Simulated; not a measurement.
Reactions of CH7FOSi2 (`OC(F)[SiH2][SiH3]`).

Isolated molecules relaxed with PBE0-D4/def2-TZVP; ΔE leaves out vibrations. CCSD(T)/CBS is the MP2 limit (def2-TZVPP, def2-QZVPP) plus CCSD(T) − MP2 in def2-TZVPP, frozen cores. This one scheme is used for every species. DFT in def2-TZVPP. Elements past krypton have def2 core potentials. For Ge, Sn outer-core shells are correlated without core-valence functions, which leaves a few kJ/mol of doubt a bond. Scalar relativity is left out up to krypton. Each species was taken in one conformer, which may not be the lowest.

```json
{"reaction": "`OC(F)[SiH2][SiH3]` + `CNBS` → `OC(F)[SiH2]S` + `CNB[SiH3]`", "CCSD(T)/CBS(def2) (kJ/mol)": "?"}
{"reaction": "`OC(F)[SiH2][SiH3]` + `N[SiH2][O][SnH3]` → `[SiH3][SiH2][O][SnH3]` + `N[SiH2]C(O)F`", "CCSD(T)/CBS(def2) (kJ/mol)": "?"}
{"reaction": "`OC(F)[SiH2][SiH3]` + `CO[SiH2]OC` → `CO[SiH2]O[SiH3]` + `C[SiH2]C(O)F`", "CCSD(T)/CBS(def2) (kJ/mol)": "-205"}
{"reaction": "`OC(F)[SiH2][SiH3]` + `[SiH3][SiH2][GeH2][SiH2][SiH3]` → `[SiH3][SiH2][SiH2][GeH2][SiH2][SiH3]` + `OC(F)[SiH3]`", "CCSD(T)/CBS(def2) (kJ/mol)": "-9"}
{"reaction": "`OC(F)[SiH2][SiH3]` → `C[SiH2][SiH](O)F`", "CCSD(T)/CBS(def2) (kJ/mol)": "-402"}
{"reaction": "`OC(F)[SiH2][SiH3]` + H₂ → `OC[SiH2][SiH3]` + H–F", "CCSD(T)/CBS(def2) (kJ/mol)": "-76"}
{"reaction": "`OC(F)[SiH2][SiH3]` + CH₄ → `C[SiH2]C(O)F` + SiH₄", "CCSD(T)/CBS(def2) (kJ/mol)": "2"}
{"reaction": "`OC(F)[SiH2][SiH3]` + `[CH3][AlH][OH]` → `[CH3][AlH][O][SiH2][SiH3]` + `OCF`", "CCSD(T)/CBS(def2) (kJ/mol)": "-133"}
{"reaction": "`OC(F)[SiH2][SiH3]` + `N[SiH2][SiH3]` → `N[SiH2]C(O)F` + trisilane", "CCSD(T)/CBS(def2) (kJ/mol)": "-28"}
{"reaction": "`OC(F)[SiH2][SiH3]` → `FCO[SiH2][SiH3]`", "CCSD(T)/CBS(def2) (kJ/mol)": "?"}
```

(1) Fill in the missing values. (Estimate.)

Largest T1 diagnostic: 0.014, for `[SiH3][SiH2][O][SnH3]`.

Answers

(1) Computed: `OC(F)[SiH2][SiH3]` + `CNBS` → `OC(F)[SiH2]S` + `CNB[SiH3]`: +11.2 kJ/mol; `OC(F)[SiH2][SiH3]` + `N[SiH2][O][SnH3]` → `[SiH3][SiH2][O][SnH3]` + `N[SiH2]C(O)F`: +17.9 kJ/mol; `OC(F)[SiH2][SiH3]` → `FCO[SiH2][SiH3]`: -105.0 kJ/mol.

Wall times of runs on species here (2 to 20 atoms): PBE0-D4/def2-TZVPP single point (25 runs), 0.05 to 7.5 s each on 2 to 4 threads, plus one NVIDIA H100 GPU for 2 of the runs; CCSD(T)/def2-TZVPP single point (25 runs), 0.1 s to 18 min each on 2 to 4 threads, plus one NVIDIA H100 GPU for 3 of the runs. They ran on various Arm Neoverse and Intel Xeon processors (where recorded). Some hosts and some GPUs were shared with other jobs. The program was a development build.
